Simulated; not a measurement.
Q: All-electron atom: Cf4+ in [Rn] 5f7.5 7s0.5 (fractional occupations, a model configuration). All-electron calculation, Dirac Kohn-Sham, LDA (Slater exchange, Perdew-Wang correlation), spin-unpolarised, spherical densities, finite nucleus; open shells fill j = l - 1/2 first; Fermi nuclear charge, rms radius 5.84 fm (estimated from 0.836 A^(1/3) + 0.57 fm). Program: a radial shooting solver on a logarithmic mesh with Libxc functionals. Some entries of the table are withheld. Estimate them.

orbital,occ.,eigenvalue (hartree),<1/r> (bohr^-1),<r^2> (bohr^2)
1s1/2,2,(1),137.6,0.0002184
2s1/2,2,-951.5479,35.34,0.003181
2p1/2,2,-921.2128,35.39,0.002153
2p3/2,4,-727.9059,24.52,0.003310
3s1/2,2,(2),12.76,0.02063
3p1/2,2,-232.1676,12.69,0.01837
3p3/2,4,-186.8998,9.804,0.02442
3d3/2,4,-164.3185,9.711,0.01816
3d5/2,6,-155.4795,9.170,0.01975
4s1/2,2,-66.35201,5.480,0.09442
4p1/2,2,-59.76767,5.378,0.09324
4p3/2,4,-47.58166,4.384,0.1194
4d3/2,4,-37.09739,4.212,0.1168
4d5/2,6,-34.90937,4.021,0.1248
4f5/2,6,-21.08499,(3),0.1142
4f7/2,8,-20.48503,(4),0.1179
5s1/2,2,-16.56789,2.485,0.3886
5p1/2,2,-13.86946,2.376,(5)
5p3/2,4,-10.74246,1.997,(6)
5d3/2,4,-6.76632,1.782,0.6447
5d5/2,6,-6.29780,1.706,0.6919
6s1/2,2,-3.77007,1.066,(7)
6p1/2,2,-2.92897,(8),2.150
6p3/2,4,-2.36647,(9),2.855
5f5/2,6,-1.95016,1.241,1.327
5f7/2,1.5,-1.88043,1.211,1.391
7s1/2,0.5,-1.27470,0.4686,8.352

A: 
(1) 1s1/2 eigenvalue (hartree): -4963.377
(2) 3s1/2 eigenvalue (hartree): -246.3621
(3) 4f5/2 <1/r> (bohr^-1): 3.778
(4) 4f7/2 <1/r> (bohr^-1): 3.707
(5) 5p1/2 <r^2> (bohr^2): 0.4150
(6) 5p3/2 <r^2> (bohr^2): 0.5313
(7) 6s1/2 <r^2> (bohr^2): 1.788
(8) 6p1/2 <1/r> (bohr^-1): 0.9621
(9) 6p3/2 <1/r> (bohr^-1): 0.8101

The calculation behind this took 0.19 s on one thread of Arm Neoverse V2. The host was shared, so the time is rough.
